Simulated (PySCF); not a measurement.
C4H9, SMILES CC(C)[CH2], multiplicity 2. Atoms are numbered in the order given.

```xyz
13

C      0.1130    -1.4849     0.0000
C     -0.3711    -0.0686     0.0000
C      0.0925     0.6815    -1.2646
C      0.0925     0.6815     1.2646
H     -0.5714    -2.3362     0.0000
H      1.1888    -1.6900     0.0000
H     -1.4755    -0.0783     0.0000
H     -0.2792     1.7196    -1.2665
H     -0.2667     0.1861    -2.1797
H      1.1940     0.7183    -1.3123
H     -0.2792     1.7196     1.2665
H     -0.2667     0.1861     2.1797
H      1.1940     0.7183     1.3123
```
Charge 0, spin multiplicity 2.

Geometry optimised at B3LYP-D3(BJ)/def2-SVP. The geometry has at least one imaginary mode, so it is a saddle point at that level. The isomer is the one that the SMILES or the coordinates give; other isomers of the formula were not compared.

Calculation: SMD-B3LYP/6-31G* (PySCF).

Solvation free energies are E(SMD) − E(gas) at the gas-phase geometry, for 1 M in both phases. In vacuum the dipole moment is 0.16 D.

Question: Rank water, toluene, tetrahydrofuran by solvation free energy, most negative first.

Answer: toluene (-2.1 kcal/mol), tetrahydrofuran (-1.5 kcal/mol), water (2.3 kcal/mol)
